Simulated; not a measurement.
Geometry (Å), basis def2-TZVPD:
```xyz
2

Si     0.00000     0.00000    -1.11077
S      0.00000     0.00000     0.97192
```

Output of a run of the program:

```
Functional definition: LC-wPBE
integrals: 0.02 GiB planned
568 factors; their error is unknown
integrals: 0.06 GiB planned
198 factors; integrals over basis functions are off by at most 2.6e-4 eV
mean field: 0.28 GiB planned
mean field evaluation 1: about -18689.9405 eV, gradient 3.0e1 eV
mean field evaluation 2: about -18676.9834 eV, gradient 5.7e1 eV
mean field evaluation 4: about -18696.4042 eV, gradient 1.6e0 eV
mean field evaluation 8: about -18696.4455 eV, gradient 1.7e-1 eV
mean field evaluation 16: about -18696.4446 eV, gradient 3.5e-3 eV
mean field evaluation 32: about -18697.0895 eV, gradient 4.8e-2 eV
mean field -18697.08912839 eV, -687.1053521260 hartree, gradient 2.3e-5 eV, S^2 0.756114; 3 other end points of the search recorded, 0 dependent functions left out
the calculation of the forces begins
reference -18697.08912839 eV, -687.1053521262 hartree; 15, 14 occupied and 74, 75 virtual orbitals, 568 factors
Total energy: -18697.08912839 eV, -687.1053521262 hartree
Atom 0 at    -0.000000    -0.000000    -1.110765 Å, force    -0.000000    -0.000000     0.787657 eV/Å
Atom 1 at     0.000000     0.000000     0.971920 Å, force     0.000000     0.000000    -0.787657 eV/Å
Dipole moment:    -0.000000    -0.000000    -0.544087 e Å
```

Problem. Write an input that produces this run.

Solution. Several could match; the one computed here: 
Input:
```yaml
crystal:
  periodic: [false, false, false]
  atoms:
    - {symbol: Si, position_ang: [-0.00000000, -0.00000000, -1.11076541]}
    - {symbol: S, position_ang: [0.00000000, 0.00000000, 0.97191974]}
basis:
  gaussian:
    orbitals: def2-TZVPD
hamiltonian:
  xc: {name: LC-wPBE}
total_charge: 1
magnetization: {spin_polarized: true, initial_magnetization: 1}
output: {forces: true}
```
